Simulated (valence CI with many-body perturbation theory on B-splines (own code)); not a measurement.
At LXXII: key properties

Computed by valence CI with perturbative core correlation (CI+MBPT): four valence electrons over a frozen Dirac-Fock core [Ne], a basis of 11 s, 11 p, 10 d, 8 f, 5 g, 2 h functions for each j, with the one-electron correlation potential Σ1, the two-electron term Σ2, the three-electron term Σ3, Breit, model QED; selected CI, second order for the rest, scaled by the run's own slope (own B-spline code, finite nucleus).

No measured spectrum was set against this ion. As an estimate, large intervals hold to a few tenths of a per cent, small ones and those within an open d or f shell to about a per cent. Among the levels kept, up to 580 cm⁻¹ of a level comes from second order outside the variational space, and about a tenth of that is noise between levels of different J, which matters for small intervals.

Levels are named by their leading jj configuration (3d3/2^4 stands for four electrons in 3d with j = 3/2), which in mixed levels can hold well under half, so a name can repeat and another be missing.

Rates and lifetimes use the calculated energies. Strong lines usually hold to 10 to 20 %, long lifetimes can be off by a factor of two.

What is the ground level?

(3s^2 3p1/2^2) J=0, composition 68 % 3s²3p² ³P + 32 % 3s²3p² ¹S.

Where does the other parity begin?

At (3s 3p1/2^2 3p3/2) J=2, 66.38 Ry.

Name the longest-lived excited levels whose lifetime is computed, and their main decay.

(3s^2 3p1/2 3p3/2) J=2 at 51.50 Ry lives 15.1 ns, mostly by E2 to (3s^2 3p1/2^2) J=0; (3s^2 3p1/2 3p3/2) J=1 at 50.71 Ry lives 499 ps, mostly by M1 to (3s^2 3p1/2^2) J=0.

How well does LS coupling describe the low levels?

Among the lowest 20 levels the leading LS term, summed over configurations, holds 58 % on average. For single configurations the figures are 55 % in LS and 93 % in jj coupling. Terms mix most in the J = 2 level at 99.99 Ry, where the leading one holds 26 %.

What is the ionisation energy?

9329.1 eV; NIST lists 9330 ± 60 eV (theoretical).

The calculation behind this needed 2.3 min (wall time) on one thread of Intel Xeon Platinum 8259CL (Skylake/Cascade Lake). The host was shared with other jobs, which can slow a run.
